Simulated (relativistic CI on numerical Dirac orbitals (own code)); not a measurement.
**Electric-dipole transitions in Ds51+**

Method of calculation: Dirac-Coulomb-Breit CI, orbitals from a KLI potential per configuration, model QED (radiative potential, 1s self-energy scaled to tabulated hydrogen-like ionisation energies), unscaled Slater integrals (own radial code, finite nucleus).

Configuration list (outside the closed core [Ar] 3d10): 4s2 4p6 4d10 4f13, 4s2 4p6 4d9 4f14, 4s2 4p6 4d10 4f12 5s, 4s2 4p6 4d10 4f11 5s2, 4s2 4p6 4d10 4f12 5p, 4s2 4p5 4d10 4f14, 4s2 4p6 4d10 4f11 5s 5p, 4s2 4p6 4d9 4f13 5s, 4s2 4p6 4d10 4f12 5d, 4s2 4p6 4d9 4f12 5s2, 4s2 4p6 4d10 4f11 5s 5d, 4s2 4p6 4d10 4f11 5p2, 4s2 4p6 4d8 4f14 5s, 4s 4p6 4d10 4f14, 4s2 4p6 4d10 4f12 5f, 4s2 4p6 4d9 4f13 5p, 4s2 4p6 4d9 4f12 5s 5p, 4s2 4p6 4d10 4f11 5p 5d, 4s2 4p6 4d8 4f14 5p, 4s2 4p6 4d10 4f12 6s, 4s2 4p6 4d10 4f12 5g, 4s2 4p6 4d8 4f13 5s2, 4s2 4p6 4d9 4f12 5p2, 4s2 4p6 4d10 4f11 5d2, 4s2 4p6 4d9 4f13 5d, 4s2 4p5 4d10 4f12 5s2, 4s2 4p6 4d10 4f12 6p, 4s2 4p6 4d8 4f14 5d, 4s2 4p5 4d9 4f14 5s, 4s2 4p5 4d10 4f13 5s, 4s2 4p6 4d10 4f12 6d, 4s2 4p6 4d10 4f12 7s, 4s2 4p6 4d9 4f13 6s, 4p6 4d10 4f14 5s. Levels of other configurations are missing.

| λ vac (nm) | Lower | Upper | A (s⁻¹) | E lower (eV) | E upper (eV) |
| --- | --- | --- | --- | --- | --- |
| 2.3922 | 4s2 4p6 4d10 4f12 5s 2H_11/2 [4] | 4s2 4p6 4d9 4f13 5s 2G°_9/2 [145] | 7.70e+12 | 405.580 | 923.874 |
| 2.3952 | 4s2 4p6 4d10 4f12 5s 4H_13/2 [3] | 4s2 4p6 4d9 4f13 5s 4G°_11/2 [142] | 7.28e+12 | 403.398 | 921.039 |
| 2.4003 | 4s2 4p6 4d10 4f12 5s 2F_7/2 [6] | 4s2 4p6 4d9 4f13 5s 2D°_5/2 [144] | 5.35e+12 | 407.174 | 923.714 |
| 2.4014 | 4s2 4p6 4d10 4f12 5s 4F_9/2 [5] | 4s2 4p6 4d9 4f13 5s 4D°_7/2 [143] | 4.82e+12 | 405.767 | 922.072 |
| 2.4384 | 4s2 4p6 4d10 4f13 2F°_7/2 [1] | 4s2 4p6 4d9 4f14 2D_5/2 [27] | 4.04e+12 | 0.000 | 508.463 |
| 2.4948 | 4s2 4p6 4d10 4f12 5s 4F_9/2 [5] | 4s2 4p6 4d9 4f13 5s 4F°_9/2 [130] | 3.03e+12 | 405.767 | 902.742 |
| 2.9462 | 4s2 4p6 4d10 4f12 5p 2I°_13/2 [29] | 4s2 4p6 4d10 4f12 5d 2K_15/2 [161] | 4.87e+12 | 514.360 | 935.181 |
| 3.3506 | 4s2 4p6 4d10 4f12 5s 4H_13/2 [3] | 4s2 4p6 4d10 4f12 5p 4H°_13/2 [58] | 1.92e+12 | 403.398 | 773.439 |
| 3.3543 | 4s2 4p6 4d10 4f12 5s 4F_9/2 [5] | 4s2 4p6 4d10 4f12 5p 4G°_11/2 [60] | 1.76e+12 | 405.767 | 775.395 |
| 3.3582 | 4s2 4p6 4d10 4f12 5s 2D_5/2 [7] | 4s2 4p6 4d10 4f12 5p 2F°_7/2 [63] | 2.80e+12 | 414.243 | 783.441 |
| 3.3704 | 4s2 4p6 4d10 4f12 5s 2H_11/2 [4] | 4s2 4p6 4d10 4f12 5p 4H°_13/2 [58] | 1.19e+12 | 405.580 | 773.439 |
| 3.3770 | 4s2 4p6 4d10 4f12 5s 4F_9/2 [5] | 4s2 4p6 4d10 4f12 5p 2G°_9/2 [56] | 1.59e+12 | 405.767 | 772.911 |
| 3.3798 | 4s2 4p6 4d10 4f12 5s 2G_9/2 [13] | 4s2 4p6 4d10 4f12 5p 2I°_11/2 [72] | 2.36e+12 | 440.537 | 807.371 |
| 3.3872 | 4s2 4p6 4d10 4f12 5s 2H_9/2 [23] | 4s2 4p6 4d10 4f12 5p 2I°_11/2 [96] | 3.10e+12 | 474.211 | 840.251 |
| 3.3884 | 4s2 4p6 4d10 4f12 5s 4H_13/2 [3] | 4s2 4p6 4d10 4f12 5p 4I°_15/2 [53] | 3.10e+12 | 403.398 | 769.307 |
| 3.3890 | 4s2 4p6 4d10 4f12 5s 4H_11/2 [10] | 4s2 4p6 4d10 4f12 5p 4I°_13/2 [67] | 3.09e+12 | 437.699 | 803.545 |
| 3.3955 | 4s2 4p6 4d10 4f12 5s 2H_11/2 [4] | 4s2 4p6 4d10 4f12 5p 4G°_11/2 [55] | 1.20e+12 | 405.580 | 770.718 |
| 3.3973 | 4s2 4p6 4d10 4f12 5s 4F_9/2 [5] | 4s2 4p6 4d10 4f12 5p 4G°_11/2 [55] | 1.37e+12 | 405.767 | 770.718 |
| 3.3991 | 4s2 4p6 4d10 4f12 5s 2H_11/2 [4] | 4s2 4p6 4d10 4f12 5p 2G°_9/2 [54] | 2.51e+12 | 405.580 | 770.336 |
| 3.4011 | 4s2 4p6 4d10 4f12 5s 2I_13/2 [18] | 4s2 4p6 4d10 4f12 5p 2K°_15/2 [80] | 3.08e+12 | 449.715 | 814.253 |

Terms are leading LS components. Brackets give the number of a level in order of energy, since labels repeat. The list gives strong lines, with weight on those to low levels, without lines whose two gauges differ by over a factor of 2.5, among the lowest 400 of 9997 levels, so that lines to higher ones, which can be the strongest, are missing. Levels whose partners in the same complex of configurations lie outside the list can be far off, and so can their lines. Rates are taken at the computed energies, electric ones in the length gauge.

At this charge energies of transitions that change n are usually good to better than 1 %, and those within a shell (Δn = 0) to a few per cent.

From the table, what is the radiative lifetime of 4s2 4p6 4d10 4f12 5p 4H°_13/2?

The listed rates from this level add up to about 3.11e+12 s⁻¹, 100 % of its decay; with all channels τ = 3.22e-13 s.

LS names give the leading component of a level, which can be under half, so a name can repeat, a term be missing and a line seem to break the LS rules.

The calculation behind this took 15 s on one thread (processor not recorded).
